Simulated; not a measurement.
closo-1,6-C2B4 (C₂H₆B₄). The state is a singlet with charge 0. Geometry PBE-D4/def2-SVP; atoms count from 1.

```xyz
12

C     0.695    0.729   -0.415
B     0.630   -0.899   -0.522
B    -0.692    0.093   -0.995
C    -0.695   -0.729    0.415
B     0.692   -0.093    0.995
B    -0.630    0.899    0.523
H     1.393    1.461   -0.833
H     1.252   -1.785   -1.038
H    -1.376    0.185   -1.976
H    -1.393   -1.461    0.833
H     1.376   -0.185    1.976
H    -1.252    1.785    1.038
```

Q: Estimate the Mulliken populations from the PBE0/def2-TZVP orbitals of the program.

A: 
| atom | charge (e) |
| --- | --- |
| C1 | -0.19 |
| B2 | -0.08 |
| B3 | -0.08 |
| C4 | -0.19 |
| B5 | -0.08 |
| B6 | -0.08 |
| H7 | 0.17 |
| H8 | 0.09 |
| H9 | 0.09 |
| H10 | 0.17 |
| H11 | 0.09 |
| H12 | 0.09 |
Mulliken values depend strongly on the basis.

Q: And the Mayer bond orders between heavy atoms (over 0.3)?

A: C1–B2 0.73 (1.63 Å); C1–B3 0.73 (1.63 Å); C1–B5 0.73 (1.63 Å); C1–B6 0.73 (1.63 Å); B2–B3 0.66 (1.72 Å); B2–C4 0.73 (1.63 Å); B2–B5 0.66 (1.72 Å); B3–C4 0.73 (1.63 Å); B3–B6 0.66 (1.72 Å); C4–B5 0.73 (1.63 Å); C4–B6 0.73 (1.63 Å); B5–B6 0.66 (1.72 Å).
